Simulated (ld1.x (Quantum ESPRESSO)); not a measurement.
## Scattering properties, RRKJ potential for erbium (Er)

erbium, norm-conserving RRKJ (Kleinman–Bylander form), made with ld1.x (Quantum ESPRESSO) 7.5 (PBE, scalar-relativistic). Core [Xe], reference 4f11 5d1 6s2 6p0. Waves: 6p (bound, empty): rc 3.38 bohr; 5d (bound): rc 3.05 bohr; 4f (bound): rc 1.10 bohr; 6s (bound): rc 2.55 bohr. Local part: the s channel. Core correction: none. rho0 = 0.001.

The phase is arctan(r·u′/u) with u = r·R(r), unwrapped; energies in Ry, scanned from -3 to 5 Ry. A pole is an energy at which the radial function vanishes at the test radius. The pseudo phase is shifted by a multiple of π to meet the all-electron one at the reference energy, and phase errors are pseudo minus all-electron; the curves can meet again beyond the range given. Levels narrower than the energy grid can be missing from the lists of poles.

```tsv
channel	radius (bohr)	reference energy (Ry)	poles, all-electron	poles, pseudo	unbroken range about the reference energy with phases within 0.05 rad	phase error 1 Ry above the reference energy (rad)
s	3.67	-0.32	0.62	0.55, 2.55	below 1.0	-0.022
p	3.67	-0.10	-2.17, 1.50	1.29	-2.1 to 1.6	-0.030
d	3.67	-0.15	0.12, 3.17	0.13, 3.84	below 0.8	+0.052
f	3.67	-0.70	2.17	3.09	below 0.4	+0.039
```

Phases in the d channel:

```tsv
E (Ry)	all-electron	pseudo
-3.00	1.411	1.411
-2.52	1.395	1.396
-2.04	1.375	1.375
-1.56	1.343	1.344
-1.08	1.287	1.288
-0.60	1.128	1.131
-0.12	-1.050	-1.050
0.36	-1.718	-1.707
0.84	-1.968	-1.917
1.32	-2.909	-2.459
1.80	-4.297	-4.004
2.28	-4.559	-4.455
2.76	-4.659	-4.590
3.24	-4.721	-4.658
3.72	-4.773	-4.703
4.20	-4.833	-4.739
4.68	-4.934	-4.773
```

The calculation behind this needed 7.1 s of wall time on one thread (processor not recorded).
